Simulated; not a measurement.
Reactions of H4O4Ti (`[OH][Ti]([OH])([OH])[OH]`).

Calculated with an electronic-structure code (gas phase, PBE0-D4/def2-TZVP geometries, no zero-point term in ΔE). CBS: MP2 limit from def2 TZ/QZ plus the TZ coupled-cluster correction, frozen cores. This one scheme is used for every species. DFT in def2-TZVPP. def2 core potentials past Kr. For Br, Ge, I, Ti outer-core shells are correlated without core-valence functions, which leaves a few kJ/mol of doubt a bond. Scalar relativity is left out up to krypton. Each species was taken in one conformer, which may not be the lowest.

| reaction | ωB97X-V (eV) | ωB97M-V (eV) |
| --- | --- | --- |
| `[OH][Ti]([OH])([OH])[OH]` + NH₃ → `[NH2][Ti]([OH])([OH])[OH]` + H₂O | 0.63 | 0.61 |
| `[OH][Ti]([OH])([OH])[OH]` + HBr → `[OH][Ti]([OH])([OH])[Br]` + H₂O | -0.35 | -0.38 |
| `[OH][Ti]([OH])([OH])[OH]` + `C=C[Si](N)(O)F` → `[OH][Ti]([OH])([OH])[F]` + `C=C[Si](N)(O)O` | -0.08 | -0.06 |
| `[OH][Ti]([OH])([OH])[OH]` + `I[SiH]1BC1` → `[OH][Ti]([OH])([OH])[I]` + `O[SiH]1BC1` | -0.16 | -0.19 |
| `[OH][Ti]([OH])([OH])[OH]` + HI → `[OH][Ti]([OH])([OH])[I]` + H₂O | -0.24 | -0.27 |
| `[OH][Ti]([OH])([OH])[OH]` + H₂S → `[OH][Ti]([OH])([OH])[SH]` + H₂O | 0.34 | 0.30 |
| `[OH][Ti]([OH])([OH])[OH]` + `[F][Ge]([F])([F])[Br]` → `[OH][Ti]([OH])([OH])[Br]` + `[OH][Ge]([F])([F])[F]` | -0.05 | -0.05 |
| `[OH][Ti]([OH])([OH])[OH]` + `NB(S)[SiH2][SiH3]` → `[NH2][Ti]([OH])([OH])[OH]` + `OB(S)[SiH2][SiH3]` | 0.56 | 0.54 |
| `[OH][Ti]([OH])([OH])[OH]` + H–F → `[OH][Ti]([OH])([OH])[F]` + H₂O | -0.58 | -0.56 |
| `[OH][Ti]([OH])([OH])[OH]` + HCl → `[OH][Ti]([OH])([OH])[Cl]` + H₂O | -0.35 | -0.36 |

Task: Give the CCSD(T)/CBS values in the same order. (Estimate.)

Result: The calculation gave: 0.54, -0.46, 0.01, -0.19, -0.39, 0.22, -0.12, 0.50, -0.48, -0.41 eV.

Largest T1 diagnostic: 0.025, for `[OH][Ti]([OH])([OH])[SH]`.

Wall times of runs on species here (2 to 13 atoms): PBE0-D4/def2-TZVPP single point (22 runs), 0.15 to 4.5 s each on 2 to 8 threads, plus one NVIDIA H100 GPU for 2 of the runs; CCSD(T)/def2-TZVPP single point (22 runs), 0.25 s to 6.5 min each on 2 to 8 threads, plus one NVIDIA H100 GPU for 2 of the runs. They ran on various AMD EPYC, Arm Neoverse and Intel Xeon processors (where recorded). Some hosts and some GPUs were shared, so the times are rough. The program was a development build.
